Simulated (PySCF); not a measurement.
Ga2(mu-NH2)2(Me)4 (C4H16Ga2N2), SMILES [CH3][Ga]([CH3])[NH2].[CH3][Ga]([CH3])[NH2] (of the two monomers; the molecule is their bridged dimer), neutral, multiplicity 1. Atoms are numbered in the order given.

```xyz
24

Ga     1.4752     0.0000     0.0003
Ga    -1.4752     0.0000     0.0003
N      0.0000     1.3893     0.0038
H      0.0000     2.0006    -0.8118
H      0.0000     1.9965     0.8226
C      2.3624     0.0000     1.7665
H      3.0031    -0.8869     1.8953
H      1.6238     0.0000     2.5847
H      3.0031     0.8869     1.8953
C      2.3514     0.0000    -1.7713
H      2.9913    -0.8869    -1.9042
H      2.9913     0.8869    -1.9042
H      1.6076     0.0000    -2.5849
N      0.0000    -1.3893     0.0038
H      0.0000    -2.0006    -0.8118
H      0.0000    -1.9965     0.8226
C     -2.3624     0.0000     1.7665
H     -3.0031    -0.8869     1.8953
H     -3.0031     0.8869     1.8953
H     -1.6238     0.0000     2.5847
C     -2.3514     0.0000    -1.7713
H     -2.9913    -0.8869    -1.9042
H     -1.6076     0.0000    -2.5849
H     -2.9913     0.8869    -1.9042
```

Geometry optimised at PBE0-D3(BJ)/def2-SVP. The isomer is the one that the SMILES or the coordinates give; other isomers of the formula were not compared. The values are those of a single conformer.

These are ωB97X/def2-SVP in PySCF values and carry that method's errors.

ESP charges are fitted to the potential on shells at 1.4 to 2.0 van der Waals radii. Atomic charges (e):

| atom | Löwdin | meta-Löwdin | ESP fit |
|---|---|---|---|
| Ga1 | 0.19 | 0.61 | 0.86 |
| Ga2 | 0.19 | 0.61 | 0.86 |
| N3 | -0.07 | -0.56 | -0.93 |
| H4 | 0.09 | 0.21 | 0.34 |
| H5 | 0.09 | 0.21 | 0.34 |
| C6 | -0.25 | -0.52 | -0.74 |
| H7 | 0.04 | 0.10 | 0.14 |
| H8 | 0.03 | 0.09 | 0.16 |
| H9 | 0.04 | 0.10 | 0.14 |
| C10 | -0.25 | -0.52 | -0.74 |
| H11 | 0.04 | 0.10 | 0.14 |
| H12 | 0.04 | 0.10 | 0.14 |
| H13 | 0.03 | 0.09 | 0.16 |
| N14 | -0.07 | -0.56 | -0.93 |
| H15 | 0.09 | 0.21 | 0.34 |
| H16 | 0.09 | 0.21 | 0.34 |
| C17 | -0.25 | -0.52 | -0.74 |
| H18 | 0.04 | 0.10 | 0.14 |
| H19 | 0.04 | 0.10 | 0.14 |
| H20 | 0.03 | 0.09 | 0.16 |
| C21 | -0.25 | -0.52 | -0.74 |
| H22 | 0.04 | 0.10 | 0.14 |
| H23 | 0.03 | 0.09 | 0.16 |
| H24 | 0.04 | 0.10 | 0.14 |
